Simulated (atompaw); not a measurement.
Pseudopotential generation for plutonium (Pu): PAW (atompaw), LDA (PW92), scalar-relativistic.

| Property | Result |
| --- | --- |
| Element | Pu (Z = 94) |
| Generator | atompaw 4.2.0.5 |
| Type | PAW |
| Functional | LDA (PW92) |
| Relativity | scalar-relativistic |
| Frozen core | [Xe] 4f14 5d10 |
| Valence charge | 16 |
| Reference configuration | 5f6 6s2 6p6 6d0 7s2 7p0 |
| Partial waves | 6s (bound); 7s (bound); 6p (bound); 7p (bound, empty); 6d (bound, empty); 6d channel at 0.5 Ry; 5f (bound); 5f channel at 0.5 Ry |
| Local potential | ultrasoft scheme with l = 4 at 0 Ry, radius 2.35 bohr |
| Core correction | smooth core density matched at 2.30 bohr |
| Augmentation charge | sinc compensation charge, radius 2.80 bohr; PAW radius 3.00 bohr; waves and projectors: bloechl |

Poles of the logarithmic derivatives, all-electron (AE) and pseudo (PS). s: poles at -3.6, 2.4 (AE) and -3.6, 2.0, 4.8 (PS) Ry. p: poles at -1.4, 4.2 (AE) and -1.4, 3.7 (PS) Ry. d: poles at 0.9 (AE) and 0.9, 1.1 (PS) Ry. f: poles at -0.1, 4.0 (AE) and -0.1, 4.3 (PS) Ry. Test radius 3.01 bohr.

* Cutoffs needed: 30 Ry and 40 Ry (the cutoffs (Ry, on a coarse ladder) from which the occupation-weighted sum of valence levels, in a spherical-Bessel basis at the reference potential, stays within 10 and 1 mRy of its value at 400 Ry)
* Ghost test: no extra level below or beside the all-electron valence levels (s, p, d, f tested) (spherical-Bessel basis up to 400 Ry, 20 bohr box)
* Lowest eigenvalue of the overlap operator: 0.01 (d channel)
* Overlap eigenvalues printed by atompaw (projector basis): 0.0214, 0.152, 0.491, 1.34, 1.67, 2.87, 8.04, 15.3
* Share of each valence orbital outside the PAW sphere: 6s 0 %, 7s 77 %, 6p 4 %, 7p 96 %, 6d 56 %, 5f 5 %

Time and hardware: the atompaw run behind this took 21 s on one thread (processor not recorded).
